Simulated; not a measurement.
Hf, 72 electrons, occupied as [Xe] 4f14 5d2 6s2 (the NIST ground configuration). Calculated with a radial shooting solver on a logarithmic mesh with Libxc functionals: Dirac Kohn-Sham, PBE, spin-unpolarised, spherical densities, point nucleus; open shells are shared between the two j in proportion to 2j + 1.

Normalised radial functions P(r) = r R(r) (large component), r in bohr:

```
   r/bohr * 5p1/2, o 4f5/2, + 5d5/2 (the largest magnitude, 1.2, reaches the edge; | marks zero, & curves that meet)
 0.001497                             &
 0.002381                             &
 0.003787                             &*
 0.005975                             &*
 0.009502                             & *
  0.01511                             &  *
  0.02384                             &    *
  0.03792                             o+    *
  0.06031                             |o+*
  0.09592                         *   |  o+
   0.1513                     *       |  +     o
   0.2407                            +| *               o
   0.3828                       +     |           *              o
    0.604                          *+ |                         o
   0.9606       *                     |       +       o
    1.528           *                 |      o      +
     2.43                        *    | o          +
    3.834                            *o       +
    6.097                             &  +
    9.697                             &+
```

5p1/2: eigenvalue -41.146 eV, 3 radial nodes at r = 0.0765, 0.227, 0.569 bohr, <r> = 1.27 bohr, 90 % of the charge inside 1.86 bohr. 4f5/2: eigenvalue -17.756 eV, 0 radial nodes, <r> = 0.671 bohr, 90 % of the charge inside 1.14 bohr. 5d5/2: eigenvalue -2.518 eV, 2 radial nodes at r = 0.222, 0.673 bohr, <r> = 2.57 bohr, 90 % of the charge inside 4.30 bohr.

Run time: the calculation behind this needed 0.18 s of wall time on one thread (processor not recorded).
